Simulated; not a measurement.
Se, configuration [Ar] 3d10 4s2 4p4. All-electron calculation, scalar-relativistic Kohn-Sham, r2SCAN, spin-unpolarised, spherical densities, finite nucleus; meta-GGA in the generalised Kohn-Sham scheme; Fermi nuclear charge, rms radius 4.14 fm. Program: a radial shooting solver on a logarithmic mesh with Libxc functionals.

Unscreened Slater integrals over Kohn-Sham orbitals (cm^-1).

F0(4p,4p): 87197
F2(4p,4p): 44697
F0(4p,4s): 96435
G1(4p,4s): 62243
F0(4p,3d): 115310
F2(4p,3d): 21504
G1(4p,3d): 7171.4
G3(4p,3d): 6420.3
F0(4p,3p): 115850
F2(4p,3p): 19796
G0(4p,3p): 4615.8
G2(4p,3p): 5305.5
F0(4s,4s): 109500
F0(4s,3d): 140640
G2(4s,3d): 11837
F0(4s,3p): 141560
G1(4s,3p): 8616.8
F0(3d,3d): 320680
F2(3d,3d): 152320
F4(3d,3d): 95585
F0(3d,3p): 327000
F2(3d,3p): 156650
G1(3d,3p): 190290
G3(3d,3p): 117530
F0(3p,3p): 336560
F2(3p,3p): 168800

Derived for the open shells (J is the average intra-shell exchange parameter used in DFT+U). 4p: J = F2/5 = 8939 cm^-1; in LS coupling 1D lies 6 F2/25 = 10730 cm^-1 above 3P.

The calculation behind this took 0.08 s (wall time) on one thread (processor not recorded).
